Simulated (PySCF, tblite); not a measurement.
Isomers of C8H9 (doublet state), one GFN2-xTB conformer each. Single-point energies are computed at B3LYP/pcH-1 (PySCF, gas phase, no added dispersion term), electronic only. GFN2-xTB treats the open shell by occupation alone, and not every SCF solution was tested for stability.

| SMILES | GFN2-xTB relative energy (kJ/mol) |
| --- | --- |
| C=[C][C@@H]1C=C[C@H]1C=C | 38.5 |
| C#C[C@@H]1C=C[C@H]1[CH]C | 15.9 |
| [CH2]C#CCC(C)=C=C | 0.0 |

Conformers: `[CH2:1]=[C:2][C@@H:3]1[CH:4]=[CH:5][C@H:6]1[CH:7]=[CH2:8]` (doublet state) with C1–C2–C3–C4 111°, C5–C6–C7–C8 11°; `[CH:1]#[C:2][C@@H:3]1[CH:4]=[CH:5][C@H:6]1[CH:7][CH3:8]` (doublet state) with C5–C6–C7–C8 -157°; `[CH2:1][C:2]#[C:3][CH2:4][C:5]([CH3:6])=[C:7]=[CH2:8]` (doublet state) with C3–C4–C5–C6 67°.

Task: What does B3LYP/pcH-1 give for the same structures?

Result: 
| SMILES | B3LYP/pcH-1 E (Eh) | B3LYP/pcH-1 (kJ/mol) | GFN2-xTB (kJ/mol) | point group |
| --- | --- | --- | --- | --- |
| [CH2]C#CCC(C)=C=C | -310.13248 | 0.0 | 0.0 | C1 |
| C=[C][C@@H]1C=C[C@H]1C=C | -310.10909 | 61.4 | 38.5 | C1 |
| C#C[C@@H]1C=C[C@H]1[CH]C | -310.10734 | 66.0 | 15.9 | C1 |

Both levels put the same isomer lowest; measured from each level's own lowest isomer, the values differ by up to 50.1 kJ/mol (C#C[C@@H]1C=C[C@H]1[CH]C: 15.9 against 66.0). As drawn, the highest has a four-membered ring, which the lowest lacks. Neighbours under 21 kJ/mol apart (C=[C][C@@H]1C=C[C@H]1C=C and C#C[C@@H]1C=C[C@H]1[CH]C) can change places with a better method, another conformer or zero-point energy.

Task: What happens when harmonic zero-point energies from GFN2-xTB frequencies are added?

Result: 
```json
{"SMILES": "[CH2]C#CCC(C)=C=C", "ZPE (kJ/mol)": "348.1", "electronic (kJ/mol)": "0.0", "with ZPE (kJ/mol)": "0.0"}
{"SMILES": "C=[C][C@@H]1C=C[C@H]1C=C", "ZPE (kJ/mol)": "353.2", "electronic (kJ/mol)": "61.4", "with ZPE (kJ/mol)": "66.5"}
{"SMILES": "C#C[C@@H]1C=C[C@H]1[CH]C", "ZPE (kJ/mol)": "353.3", "electronic (kJ/mol)": "66.0", "with ZPE (kJ/mol)": "71.2"}
```

The zero-point energies span 5.2 kJ/mol. The order is unchanged.

Wall-clock times with 17 atoms in the input: PySCF (3 runs), 69 s to 2.8 min each. They ran on one thread of various AMD EPYC and Arm Neoverse processors. The hosts were shared, so the times are rough.
